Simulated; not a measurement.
`O[BH][SnH2][F]` + `NC(F)(F)[SiH3]` → `NC(F)([SiH3])BO` + `[F][SnH2][F]`  (redistribution)

Isolated molecules relaxed with PBE0-D4/def2-TZVP; ΔE leaves out vibrations. CCSD(T)/CBS adds triple-zeta CCSD(T) − MP2 to the extrapolated MP2 energy (def2 sets, frozen cores). DFT in def2-TZVPP. B3LYP here is the variant with VWN-RPA as its local correlation; programs differ in this. def2 core potentials past Kr. For Sn outer-core shells are correlated without core-valence functions, which leaves a few kJ/mol of doubt a bond. Each species was taken in one conformer, which may not be the lowest.

```csv
level,ΔE (kcal/mol),difference from CCSD(T)/CBS
PBE-D4,-22.3,3.2
ωB97M-V,-24.2,1.3
r2SCAN,-23.1,2.4
PBE0,-22.3,3.2
B3LYP,-24.0,1.5
MP2/def2-TZVPP,-25.9,-0.4
SCS-MP2/def2-TZVPP,-26.0,-0.5
HF/def2-QZVPP,-26.9,-1.4
MP2/def2-QZVPP,-27.1,-1.6
MP2/CBS(def2),-27.4,-1.9
CCSD(T)/CBS,-25.5,0
```

Largest T1 diagnostic among the species: 0.015.

The D4 term adds −0.8 kcal/mol with B3LYP and −0.5 kcal/mol with PBE0; it sums over pairs of atoms, weighted by their polarisabilities, and B3LYP, whose exchange is more repulsive, gets the larger term.

CCSD(T)/CBS has its own doubt, a few kJ/mol and more with outer-core shells, so smaller differences from it don't rank the levels.

Wall-clock times of runs on species here: PBE0-D4/def2-TZVP vibrational analysis (3 runs), 9.5 s to 1.9 min each. They ran on 2 to 4 threads of AMD EPYC 7B13 (where recorded). Some shared hosts; development build.
